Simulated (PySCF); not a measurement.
Isomers of C5H5FO, one GFN2-xTB conformer each. Single-point energies are computed at PBE0/pcSseg-1 (PySCF, gas phase, no added dispersion term), electronic only.

| SMILES | GFN2-xTB relative energy (kJ/mol) |
| --- | --- |
| C=C/C=C\C(=O)F | 0.0 |
| C=C/C(C=O)=C/F | 71.3 |
| O=CC#CCCF | 93.4 |
| C=C(C)C(F)=C=O | 50.4 |

Conformers: `[CH2:1]=[CH:2]/[CH:3]=[CH:4]\[C:5](=[O:6])[F:7]` with C1–C2–C3–C4 180°, C3–C4–C5–O6 0°; `[CH2:1]=[CH:2]/[C:3]([CH:4]=[O:5])=[CH:6]/[F:7]` with C1–C2–C3–C4 0°, C2–C3–C4–O5 0°; `[O:1]=[CH:2][C:3]#[C:4][CH2:5][CH2:6][F:7]` with C4–C5–C6–F7 72°; `[CH2:1]=[C:2]([CH3:3])[C:4]([F:5])=[C:6]=[O:7]` with C1–C2–C4–F5 0°.

Task: What does PBE0/pcSseg-1 give for the same structures?

Result: 
| SMILES | PBE0/pcSseg-1 E (Eh) | PBE0/pcSseg-1 (kJ/mol) | GFN2-xTB (kJ/mol) | point group |
| --- | --- | --- | --- | --- |
| C=C/C=C\C(=O)F | -368.13635 | 0.0 | 0.0 | Cs |
| C=C/C(C=O)=C/F | -368.10117 | 92.4 | 71.3 | Cs |
| C=C(C)C(F)=C=O | -368.08526 | 134.2 | 50.4 | Cs |
| O=CC#CCCF | -368.07100 | 171.6 | 93.4 | C1 |

Both levels put the same isomer lowest; measured from each level's own lowest isomer, the values differ by up to 83.8 kJ/mol (C=C(C)C(F)=C=O: 50.4 against 134.2). As drawn, the lowest has a C=C bond outside aromatic rings, which the highest lacks; the highest has a C≡C bond, which the lowest lacks.

Task: Which frontier levels, dipoles and rotational constants go with these structures?

Result: 
```
        SMILES  HOMO (eV, PBE0/pcSseg-1)  LUMO (eV)  dipole (D)      A, B, C (MHz)
C=C/C=C\C(=O)F                     -7.71      -2.53        3.98   7913, 1409, 1196
C=C/C(C=O)=C/F                     -7.23      -1.98        2.98   4300, 2006, 1368
C=C(C)C(F)=C=O                     -6.44      -2.21        1.52   3837, 2320, 1459
     O=CC#CCCF                     -7.90      -1.86        4.15  6794, 1045, 967.3
```

Cost: 4 timed runs behind this (PBE0/pcSseg-1 NMR shielding; inputs of 12 atoms) took 10 to 41 s of wall time each, on one thread of Arm Neoverse V2 (where recorded). Some hosts were shared with other jobs, which can slow a run.
